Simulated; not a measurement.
Program: an electronic-structure code.

Input file:

```yaml
crystal:
  periodic: [false, false, false]
  atoms:
    - { symbol: "N", position_ang: [-0.710615, -0.343, 1.277469] }
    - { symbol: C, position_ang: [-0.356636, -0.472666, -0.109108] }
    - { symbol: Si, position_ang: [1.263375, -1.481867, -0.374348] }
    - { symbol: S, position_ang: [-1.754759, -1.354564, -1.028845] }
    - { symbol: O, position_ang: [-0.186398, 0.793789, -0.705567] }
    - { symbol: Si, position_ang: [0.009354, 2.227807, 0.169771] }
    - { symbol: H, position_ang: [-1.705546, -0.152582, 1.412189] }
    - { symbol: H, position_ang: [-0.444966, -1.138489, 1.853829] }
    - { symbol: H, position_ang: [1.484301, -1.64419, -1.834756] }
    - { symbol: H, position_ang: [1.133564, -2.81367, 0.287062] }
    - { symbol: H, position_ang: [2.417218, -0.750518, 0.229104] }
    - { symbol: H, position_ang: [-1.388978, -0.955471, -2.268051] }
    - { symbol: H, position_ang: [-1.208086, 2.604064, 0.941767] }
    - { symbol: H, position_ang: [1.191917, 2.18982, 1.074404] }
    - { symbol: H, position_ang: [0.234456, 3.240838, -0.895519] }
basis:
  gaussian: { orbitals: def2-SVP }
hamiltonian:
  xc: b3lyp
neb:
  order_check: false
  images: 9
  f_tol: 0.05
  max_iterations: 8
  final_atoms:
    - { symbol: "N", position_ang: [-0.14826192, -0.59996343, 1.61216495] }
    - { symbol: C, position_ang: [-0.0142555, -0.43589066, 0.19451107] }
    - { symbol: Si, position_ang: [1.25387753, -1.695262, -0.52001108] }
    - { symbol: S, position_ang: [-1.72482762, -0.71627477, -0.62513591] }
    - { symbol: O, position_ang: [0.46447504, 0.84074268, -0.12067956] }
    - { symbol: Si, position_ang: [-0.34477096, 2.32081838, -0.09989106] }
    - { symbol: H, position_ang: [-0.86439519, 0.01141716, 2.01003672] }
    - { symbol: H, position_ang: [-0.36958774, -1.56075699, 1.86950749] }
    - { symbol: H, position_ang: [1.22550723, -1.60901329, -2.00595177] }
    - { symbol: H, position_ang: [0.86825967, -3.06934101, -0.08437244] }
    - { symbol: H, position_ang: [2.62037991, -1.37983506, -0.01870076] }
    - { symbol: H, position_ang: [-1.35241761, -0.47301957, -1.90471636] }
    - { symbol: H, position_ang: [-1.10378634, 2.55002306, -1.36000873] }
    - { symbol: H, position_ang: [-1.2683162, 2.43264544, 1.06683892] }
  initial_path: idpp
```

Command:

```bash
$ dft run input.yaml --threads 2 --pin off --max-ram 3072MiB --backend cpu --events-out ev --progress --plain --runs-dir out
```

What happens when this is run?

The input was rejected before any iteration.

```
Error: invalid value for `neb.final_atoms`: lists 14 atoms but crystal.atoms has 15 — the final endpoint must contain the same atoms in the same order
```

Timing: the B3LYP/def2-SVP path search behind this (15 atoms in its input) lasted 0.03 s of wall time on 2 threads of AMD EPYC 9R14 (Zen 4). The host was shared with other jobs. The program was a development build.
